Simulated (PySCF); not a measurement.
Isomers of C8H14N2, one GFN2-xTB conformer each. Single-point energies are computed at PBE0/pcSseg-1 (PySCF, gas phase, no added dispersion term), electronic only.

```
                      SMILES  GFN2-xTB relative energy (kcal/mol)
              CCc1cnn(CC)c1C                                  0.0
             C=CC(C=C)=NNCCC                                 65.8
          CC[C@H](C)n1nccc1C                                  0.6
        C=C/C(C)=N\N=C/C(C)C                                 48.0
          CC(C)(C)/N=C/C#CCN                                 65.8
            Cc1cnn(CC(C)C)c1                                  2.2
          C=CCN/N=C(/C)C1CC1                                 65.2
            C=CN(C)N=C1CCCC1                                 32.8
C=N[C@@H]1C=C[C@@H](N(C)C)C1                                 41.7
                CCCCn1nccc1C                                  3.0
```

Conformers: `[CH3:1][CH2:2][c:3]1[cH:4][n:5][n:6]([CH2:7][CH3:8])[c:9]1[CH3:10]` with C1–C2–C3–C4 -94°, N5–N6–C7–C8 88°; `[CH2:1]=[CH:2][C:3]([CH:4]=[CH2:5])=[N:6][NH:7][CH2:8][CH2:9][CH3:10]` with C1–C2–C3–C4 6°, C2–C3–C4–C5 -127°, C3–N6–N7–C8 -166°, N6–N7–C8–C9 93°, N7–C8–C9–C10 -68°; `[CH3:1][CH2:2][C@H:3]([CH3:4])[n:5]1[n:6][cH:7][cH:8][c:9]1[CH3:10]` with C1–C2–C3–C4 -175°, C2–C3–N5–N6 59°; `[CH2:1]=[CH:2]/[C:3]([CH3:4])=[N:5]\[N:6]=[CH:7]/[CH:8]([CH3:9])[CH3:10]` with C1–C2–C3–C4 2°, C3–N5–N6–C7 102°, N6–C7–C8–C9 124°; `[CH3:1][C:2]([CH3:3])([CH3:4])/[N:5]=[CH:6]/[C:7]#[C:8][CH2:9][NH2:10]` with C8–C9–N10–H 59° and -59°; `[CH3:1][c:2]1[cH:3][n:4][n:5]([CH2:6][CH:7]([CH3:8])[CH3:9])[cH:10]1` with N4–N5–C6–C7 94°, N5–C6–C7–C8 -67°; `[CH2:1]=[CH:2][CH2:3][NH:4]/[N:5]=[C:6](/[CH3:7])[CH:8]1[CH2:9][CH2:10]1` with C1–C2–C3–N4 132°, C2–C3–N4–N5 156°, C3–N4–N5–C6 160°, N5–C6–C8–C9 -74°; `[CH2:1]=[CH:2][N:3]([CH3:4])[N:5]=[C:6]1[CH2:7][CH2:8][CH2:9][CH2:10]1` with C1–C2–N3–C4 173°, C2–N3–N5–C6 175°, N5–C6–C7–C8 -167°, C6–C7–C8–C9 -33°, C7–C8–C9–C10 40°, C8–C9–C10–C6 -32°; `[CH2:1]=[N:2][C@@H:3]1[CH:4]=[CH:5][C@@H:6]([N:7]([CH3:8])[CH3:9])[CH2:10]1` with C1–N2–C3–C4 -114°, C5–C6–N7–C8 -82°, N2–C3–C4–C5 -124°, C4–C5–C6–N7 -114°, C5–C6–C10–C3 -12°, N2–C3–C10–C6 129°; `[CH3:1][CH2:2][CH2:3][CH2:4][n:5]1[n:6][cH:7][cH:8][c:9]1[CH3:10]` with C1–C2–C3–C4 -179°, C2–C3–C4–N5 66°, C3–C4–N5–N6 71°.

**Question.** What does PBE0/pcSseg-1 give for the same structures?

**Answer.** 
```
                      SMILES  PBE0/pcSseg-1 E (Eh)  PBE0/pcSseg-1 (kcal/mol)  GFN2-xTB (kcal/mol)  point group
          CC[C@H](C)n1nccc1C            -422.22410                       0.0                  0.6           C1
              CCc1cnn(CC)c1C            -422.22338                       0.4                  0.0           C1
                CCCCn1nccc1C            -422.22067                       2.2                  3.0           C1
            Cc1cnn(CC(C)C)c1            -422.21935                       3.0                  2.2           C1
            C=CN(C)N=C1CCCC1            -422.15611                      42.7                 32.8           C1
C=N[C@@H]1C=C[C@@H](N(C)C)C1            -422.15590                      42.8                 41.7           C1
        C=C/C(C)=N\N=C/C(C)C            -422.14871                      47.3                 48.0           C1
             C=CC(C=C)=NNCCC            -422.13783                      54.1                 65.8           C1
          CC(C)(C)/N=C/C#CCN            -422.13367                      56.7                 65.8           Cs
          C=CCN/N=C(/C)C1CC1            -422.12954                      59.3                 65.2           C1
```

GFN2-xTB puts CCc1cnn(CC)c1C lowest instead; measured from each level's own lowest isomer, the values differ by up to 11.7 kcal/mol (C=CC(C=C)=NNCCC: 65.8 against 54.1). As drawn, the lowest has an aromatic ring, which the highest lacks; the highest has a three-membered ring, a C=N bond and an N–H bond, which the lowest lacks. Neighbours under 2.5 kcal/mol apart (CC[C@H](C)n1nccc1C and CCc1cnn(CC)c1C; CCc1cnn(CC)c1C and CCCCn1nccc1C; CCCCn1nccc1C and Cc1cnn(CC(C)C)c1; C=CN(C)N=C1CCCC1 and C=N[C@@H]1C=C[C@@H](N(C)C)C1) can change places with a better method, another conformer or zero-point energy.

**Question.** Which frontier levels, dipoles and rotational constants go with these structures?

**Answer.** 
| SMILES | HOMO (eV, PBE0/pcSseg-1) | LUMO (eV) | dipole (D) | A, B, C (MHz) |
| --- | --- | --- | --- | --- |
| CC[C@H](C)n1nccc1C | -6.70 | 0.72 | 2.47 | 1788, 1078, 1015 |
| CCc1cnn(CC)c1C | -6.40 | 0.71 | 2.64 | 2376, 891.5, 765.1 |
| CCCCn1nccc1C | -6.69 | 0.65 | 2.65 | 2109, 861.2, 775.9 |
| Cc1cnn(CC(C)C)c1 | -6.64 | 0.63 | 2.24 | 3263, 700.3, 657.7 |
| C=CN(C)N=C1CCCC1 | -5.29 | 0.05 | 2.91 | 2884, 763.1, 620.2 |
| C=N[C@@H]1C=C[C@@H](N(C)C)C1 | -5.99 | -0.33 | 1.43 | 3533, 721.8, 707.1 |
| C=C/C(C)=N\N=C/C(C)C | -6.29 | -1.10 | 2.04 | 2249, 690.4, 609.2 |
| C=CC(C=C)=NNCCC | -5.64 | -0.84 | 2.37 | 2136, 719.4, 651.0 |
| CC(C)(C)/N=C/C#CCN | -7.08 | -1.08 | 1.56 | 3225, 454.5, 438.6 |
| C=CCN/N=C(/C)C1CC1 | -5.93 | 0.29 | 1.84 | 2656, 603.0, 515.3 |

Cost: 10 timed runs behind this (PBE0/pcSseg-1 NMR shielding; inputs of 24 atoms) took 41 s to 2.9 min of wall time each (median 71 s), on one thread of Arm Neoverse V1 or Arm Neoverse V2 (where recorded). Some hosts were shared with other jobs.
